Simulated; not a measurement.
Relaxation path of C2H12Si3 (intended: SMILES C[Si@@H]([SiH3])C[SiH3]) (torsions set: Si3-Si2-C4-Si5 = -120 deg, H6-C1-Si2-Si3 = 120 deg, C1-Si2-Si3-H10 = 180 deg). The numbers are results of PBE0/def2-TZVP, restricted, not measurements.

SMILES: C[Si@@H]([SiH3])C[SiH3]
```xyz
17

C     -0.8418     0.6110     1.9233
Si     0.1708     0.4367     0.3657
Si     2.2476    -0.1747     0.9207
C     -0.6167    -0.8536    -0.7342
Si    -1.0823    -0.1026    -2.3803
H     -1.2183     1.6514     2.0046
H     -1.6996    -0.0914     1.8867
H     -0.2086     0.3766     2.8034
H      0.2051     1.7301    -0.3327
H      3.0531    -0.3145    -0.3012
H      2.8456     0.8472     1.7922
H      2.2018    -1.4609     1.6314
H     -1.5324    -1.2408    -0.2422
H      0.0953    -1.6890    -0.8941
H     -1.9938     1.0308    -2.1637
H      0.1269     0.3623    -3.0751
H     -1.7528    -1.1186    -3.2045
```
Charge 0, spin multiplicity 1.

Energy above the end point at the optimiser's evaluations (trial steps that it rejected included):

```tsv
evaluation	kcal/mol
1	6.96
3	2.65
5	2.50
8	2.19
10	1.79
12	1.43
14	0.92
16	0.85
19	0.76
21	0.49
23	0.35
25	0.24
28	0.09
30	0.05
32	0.02
34	0.01
36	0.01
39	0.00
41	0.00
43	0.00
```

Distances along the way (Å):

| evaluation | Si2–Si3 | Si2–H9 | Si3–H12 |
|---|---|---|---|
| 1 | 2.23 | 1.47 | 1.47 |
| 9 | 2.35 | 1.50 | 1.49 |
| 17 | 2.35 | 1.50 | 1.49 |
| 26 | 2.35 | 1.50 | 1.49 |
| 34 | 2.35 | 1.49 | 1.49 |
| 43 | 2.35 | 1.49 | 1.49 |

Outcome: the intended bonds are there; minimum (C1).
